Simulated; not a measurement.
Es IV, configuration [Rn] 5f10 (the NIST ground configuration).

Calculated with a radial shooting solver on a logarithmic mesh with Libxc functionals: Dirac Kohn-Sham, RPBE, spin-unpolarised, spherical densities, finite nucleus; open shells are shared between the two j in proportion to 2j + 1; Fermi nuclear charge, rms radius 5.85 fm (estimated from 0.836 A^(1/3) + 0.57 fm).

Energy parts (eV):
| part | energy |
|---|---|
| total | -924338.23 |
| kinetic | 1181345.90 |
| electron-nucleus | -2429084.90 |
| Hartree | 338365.22 |
| exchange-correlation | -14964.45 |

Orbitals (lengths in bohr, moments of r in powers of bohr; r(max) is where P^2 peaks; r(90%) holds 90 % of the orbital's charge):
orbital     occ.  eigenvalue (eV)      <r^2>    r(max)  r(90%)
1s1/2          2        -138620.9  0.0002116  0.007066  0.0228
2s1/2          2        -26663.54   0.003075   0.04325  0.0801
2p1/2          2        -25814.84   0.002077   0.03013  0.0689
2p3/2          4        -20266.25   0.003233   0.04002  0.0838
3s1/2          2        -6906.630    0.01996    0.1226   0.195
3p1/2          2        -6510.301    0.01776    0.1129   0.187
3p3/2          4        -5207.422    0.02379    0.1323   0.214
3d3/2          4        -4582.144    0.01768    0.1011   0.191
3d5/2          6        -4329.841    0.01926    0.1062   0.198
4s1/2          2        -1853.687    0.09116    0.2720   0.407
4p1/2          2        -1669.230    0.08996    0.2671   0.407
4p3/2          4        -1317.187     0.1158    0.3039   0.461
4d3/2          4        -1025.300     0.1130    0.2906   0.463
4d5/2          6        -962.4344     0.1209    0.3008   0.478
4f5/2          6        -577.8744     0.1100    0.2516   0.473
4f7/2          8        -560.5258     0.1137    0.2559   0.480
5s1/2          2        -446.4182     0.3746    0.5545   0.816
5p1/2          2        -370.5856     0.3996    0.5660   0.847
5p3/2          4        -280.2895     0.5146    0.6395   0.962
5d3/2          4        -169.0259     0.6244    0.6781    1.08
5d5/2          6        -155.5964     0.6717    0.7011    1.12
6s1/2          2         -86.3385      1.789     1.161    1.80
6p1/2          2         -63.4581      2.196     1.255    2.01
6p3/2          4         -48.7053      3.023     1.459    2.36
5f5/2    4.28571         -34.5866      1.404    0.8341    1.71
5f7/2    5.71429         -32.6785      1.492    0.8512    1.76

The highest occupied level is 5f7/2 at -32.678 eV. The density falls to 0.001 e/bohr^3 at r = 3.36 bohr.

Cost: the calculation behind this took 0.16 s (wall time) on one thread (processor not recorded).
